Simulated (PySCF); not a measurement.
A series of derivatives of C1CS[SiH2]O1

Parent skeleton `[CH2:1]1[CH2:2][S:3][SiH2:4][O:5]1`; one hydrogen on atom 2 is replaced by X. Hydrogens on one atom are averaged.

One conformer, non-relativistic Hamiltonian, no solvent. Structure optimised with GFN2-xTB; σ from GIAO-PBE0/pcSseg-1; PySCF 2.14.

Scale: TMS for ¹³C and ²⁹Si and ¹H; CS2 for ³³S; ¹⁷O against H2O (reference shieldings calculated alike).

Parent (X = H): C1 70.8, C2 36.8, S3 -171.8, Si4 4.0, O5 38.7, H(C1) 4.11, H(C2) 2.90, H(Si4) 5.48 ppm. Effects are Δδ = δ(X) − δ(H), positive for deshielding.

Known members:
| X | C1 | C2 | S3 | Si4 | O5 | H(C1) | H(C2) | H(Si4) |
| --- | --- | --- | --- | --- | --- | --- | --- | --- |
| cPr | +5.1 | +24.8 | +56.8 | -1.2 | -6.4 | +0.12 | -0.73 | +0.07 |
| SO3H | -0.9 | +39.1 | +42.6 | +0.6 | -9.2 | +0.56 | +1.41 | +0.09 |
| tBu | +0.9 | +29.3 | +25.8 | +2.0 | +0.5 | -0.12 | +0.52 | +0.10 |
| OSiH3 | +5.0 | +51.0 | +54.1 | +4.5 | -8.0 | -0.07 | +3.04 | +0.20 |
| OCOCH3 | +7.8 | +46.0 | +80.4 | +1.3 | -11.5 | +0.09 | +3.80 | +0.19 |

Four more derivatives gave (Δδ, ppm):
| compound | C1 | C2 | S3 | Si4 | O5 | H(C1) | H(C2) | H(Si4) |
| --- | --- | --- | --- | --- | --- | --- | --- | --- |
| 1 | +4.2 | +11.8 | +19.5 | +1.3 | +3.5 | -0.03 | +1.08 | +0.04 |
| 2 | +4.1 | +25.7 | +46.3 | +2.6 | +5.3 | -0.15 | +0.19 | +0.09 |
| 3 | +2.7 | +16.1 | +28.5 | +1.7 | +1.4 | -0.16 | +0.87 | +0.04 |
| 4 | -0.7 | +18.6 | +64.9 | -3.7 | -3.5 | +0.20 | +0.68 | -0.17 |

Question: Their substituents are CH2OCH3, COCH3, allyl, iPr. Which is which?

Answer: 1: X = CH2OCH3 (COC[C@@H]1CO[SiH2]S1); 2: X = iPr (CC(C)[C@@H]1CO[SiH2]S1); 3: X = allyl (C=CC[C@@H]1CO[SiH2]S1); 4: X = COCH3 (CC(=O)[C@@H]1CO[SiH2]S1).

Experimental scales use liquid or dissolved standards, which lie at an offset from isolated H2O (liquid H2O: subtract about 36 ppm).

Time and hardware: 10 timed runs behind this (PBE0/pcSseg-1 NMR shielding; inputs of 11 to 23 atoms) took 16 s to 1.9 min of wall time each (median 73 s), on one thread of Arm Neoverse N1 or Arm Neoverse V1. The hosts were shared with other jobs.
